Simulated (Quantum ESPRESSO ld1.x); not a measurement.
Species: No III. Configuration: [Hg] 5f14 6p5.5 7p0.5 (fractional occupations, a model configuration).

Method: Dirac Kohn-Sham, PW91, spin-unpolarised, spherical densities, point nucleus; open shells are shared between the two j in proportion to 2j + 1; computed with ld1.x of Quantum ESPRESSO 7.5.

Energy parts (eV):
total: -1001745
kinetic: 1320792
electron-nucleus: -2672675
Hartree: 366096
exchange-correlation: -15958

Orbitals (lengths in bohr, moments of r in powers of bohr; <r^-3> diverges for s and p1/2; r(max) is where P^2 peaks):
| orbital | occ. | eigenvalue (eV) | r(max) | <r^2> | <r^-3> | small-component weight |
|---|---|---|---|---|---|---|
| 1s1/2 | 2 | -150028 | 0.006594 | 0.0001916 | - | 1.64e-01 |
| 2s1/2 | 2 | -29196.6 | 0.04101 | 0.002774 | - | 3.95e-02 |
| 2p1/2 | 2 | -28221.9 | 0.02829 | 0.001864 | - | 3.96e-02 |
| 2p3/2 | 4 | -21720.6 | 0.03864 | 0.003019 | 51770 | 3.18e-02 |
| 3s1/2 | 2 | -7611.24 | 0.1167 | 0.01808 | - | 1.37e-02 |
| 3p1/2 | 2 | -7172.69 | 0.1073 | 0.01608 | - | 1.37e-02 |
| 3p3/2 | 4 | -5634.26 | 0.1276 | 0.02210 | 13450 | 1.14e-02 |
| 3d3/2 | 4 | -4978.25 | 0.09730 | 0.01636 | 2418 | 1.13e-02 |
| 3d5/2 | 6 | -4688.23 | 0.1025 | 0.01792 | 1739 | 1.07e-02 |
| 4s1/2 | 2 | -2060.18 | 0.2587 | 0.08222 | - | 5.18e-03 |
| 4p1/2 | 2 | -1857.67 | 0.2539 | 0.08104 | - | 5.07e-03 |
| 4p3/2 | 4 | -1436.31 | 0.2920 | 0.1064 | 3756 | 4.18e-03 |
| 4d3/2 | 4 | -1126.81 | 0.2784 | 0.1031 | 648.3 | 3.96e-03 |
| 4d5/2 | 6 | -1053.12 | 0.2888 | 0.1107 | 451.6 | 3.76e-03 |
| 4f5/2 | 6 | -645.226 | 0.2400 | 0.09902 | 118.3 | 3.42e-03 |
| 4f7/2 | 8 | -624.516 | 0.2445 | 0.1025 | 109.0 | 3.34e-03 |
| 5s1/2 | 2 | -489.422 | 0.5240 | 0.3329 | - | 1.83e-03 |
| 5p1/2 | 2 | -405.272 | 0.5342 | 0.3539 | - | 1.72e-03 |
| 5p3/2 | 4 | -294.318 | 0.6095 | 0.4658 | 981.1 | 1.37e-03 |
| 5d3/2 | 4 | -173.844 | 0.6423 | 0.5584 | 146.0 | 1.14e-03 |
| 5d5/2 | 6 | -157.628 | 0.6656 | 0.6042 | 99.44 | 1.07e-03 |
| 5f5/2 | 6 | -25.2490 | 0.7778 | 1.277 | 14.27 | 5.89e-04 |
| 5f7/2 | 8 | -22.8852 | 0.7951 | 1.384 | 12.63 | 5.55e-04 |
| 6s1/2 | 2 | -82.0542 | 1.097 | 1.620 | - | 4.39e-04 |
| 6p1/2 | 1.83333 | -56.9433 | 1.187 | 2.016 | - | 3.51e-04 |
| 6p3/2 | 3.66667 | -39.9969 | 1.411 | 2.943 | 137.0 | 2.36e-04 |
| 7p1/2 | 0.166667 | -12.8875 | 3.270 | 15.28 | - | 4.56e-05 |
| 7p3/2 | 0.333333 | -10.9391 | 3.876 | 20.65 | 17.19 | 3.54e-05 |

The highest occupied level is 7p3/2 at -10.939 eV. Summed over all electrons, <r^2> = 58.58 bohr^2, which gives a Langevin (diamagnetic) susceptibility term of -46.4 x 10^-6 cm^3/mol.

The calculation behind this took 1.3 s (wall time) on one thread (processor not recorded).
